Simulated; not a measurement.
Species: Fe+. Configuration: [Ar] 3d4 4s1 4p2 (not the ground configuration). Method: non-relativistic Kohn-Sham, SOGGA, spin-polarised, spherical densities, point nucleus; open shells are filled with parallel spins first; computed with a radial shooting solver on a logarithmic mesh with Libxc functionals.

Local quantities along the radius. ELF = 1/(1 + alpha^2) is the electron localisation function; alpha = (tau - tau_W)/tau_unif compares the Pauli kinetic energy density with that of the uniform gas (summed over spins); -r V(r) is the screened charge that the Kohn-Sham potential of spin up presents (atomic units); s = |grad rho|/(2 (3 pi^2)^(1/3) rho^(4/3)) is the reduced gradient; r v_xc is r times the local exchange-correlation potential of spin up (hartree bohr).

r (bohr)    ELF    alpha  -r V(r)       s    r v_xc
0.004342  1.000  0.01720    25.61  0.3967   -0.1103
0.004974  1.000  0.01798    25.55  0.4010   -0.1225
0.005653  1.000  0.01886    25.49  0.4056   -0.1353
0.006477  1.000  0.01998    25.41  0.4113   -0.1504
0.007421  1.000  0.02135    25.32  0.4179   -0.1672
0.008502  0.999  0.02304    25.22  0.4255   -0.1857
0.00974   0.999  0.02515    25.11  0.4344   -0.2060
0.01107   0.999  0.02763    24.98  0.4441   -0.2268
0.01268   0.999  0.03097    24.83  0.4561   -0.2506
0.01453   0.999  0.03531    24.66  0.4701   -0.2761
0.01665   0.998  0.04104    24.47  0.4865   -0.3030
0.01892   0.998  0.04823    24.27  0.5045   -0.3294
0.02168   0.997  0.05865    24.02  0.5268   -0.3582
0.02483   0.995  0.07334    23.75  0.5528   -0.3872
0.02845   0.991  0.09461    23.44  0.5832   -0.4155
0.0326    0.984   0.1263    23.10  0.6181   -0.4423
0.03705   0.971   0.1713    22.75  0.6549   -0.4651
0.04245   0.943   0.2453    22.34  0.6969   -0.4859
0.04863   0.884   0.3627    21.88  0.7382   -0.5023
0.05572   0.769   0.5473    21.38  0.7706   -0.5139
0.06383   0.597   0.8216    20.84  0.7790   -0.5213
0.07255   0.430    1.152    20.28  0.7465   -0.5259
0.08312   0.313    1.482    19.64  0.6550   -0.5322
0.09523   0.279    1.609    18.95  0.5184   -0.5492
0.1091    0.325    1.443    18.24  0.3864   -0.5893
0.125     0.446    1.115    17.49  0.3081   -0.6520
0.1421    0.593   0.8277    16.75  0.2947   -0.7175
0.1628    0.725   0.6166    15.93  0.3299   -0.7818
0.1865    0.801   0.4990    15.06  0.3987   -0.8327
0.2136    0.827   0.4570    14.18  0.4914   -0.8636
0.2448    0.804   0.4940    13.27  0.6036   -0.8701
0.2782    0.707   0.6443    12.41  0.7184   -0.8529
0.3187    0.480    1.041    11.48  0.8124   -0.8153
0.3651    0.246    1.751    10.54  0.7802   -0.7714
0.4183    0.170    2.209    9.613  0.5472   -0.7625
0.4793    0.252    1.723    8.770  0.2913   -0.8622
0.5447    0.472    1.057    7.966  0.2147   -0.9580
0.6241    0.693   0.6656    7.112  0.2688    -1.042
0.715     0.789   0.5163    6.294  0.3793    -1.106
0.8191    0.805   0.4916    5.532  0.5139    -1.126
0.9385    0.764   0.5556    4.845  0.6699    -1.102
1.067     0.660   0.7171    4.275  0.8370    -1.044
1.222     0.470    1.061    3.746   1.016   -0.9561
1.4       0.284    1.587    3.293   1.116   -0.8665
1.604     0.219    1.886    2.923   1.021   -0.8066
1.823     0.294    1.550    2.679  0.8111   -0.8205
2.089     0.504   0.9911    2.495  0.6904   -0.8765
2.393     0.700   0.6554    2.324  0.7527   -0.9085
2.741     0.780   0.5308    2.156  0.9523   -0.8995
3.141     0.776   0.5374    1.977   1.272   -0.8331
3.57      0.708   0.6427    1.795   1.709   -0.7198
4.09      0.555   0.8946    1.615   2.390   -0.5817
4.686     0.337    1.404    1.496   3.437   -0.4835
5.368     0.142    2.456    1.462   5.182   -0.4575
6.15      0.041    4.856    1.386   8.404   -0.3849
6.99      0.009    10.54    1.274   14.18   -0.2735
8.008     0.001    28.12    1.171   26.70   -0.1709
9.175     0.000    90.30    1.096   55.05  -0.09594

On this mesh the ELF has minima near r = 0.095, 0.42, 1.6 bohr, which separate the shells, and maxima near 0.21 (0.83), 0.82 (0.81), 2.7 (0.78).

Cost: the run behind this took 0.13 s (wall time) on one thread of Arm Neoverse V2. The host was shared with other jobs, which can slow a run.
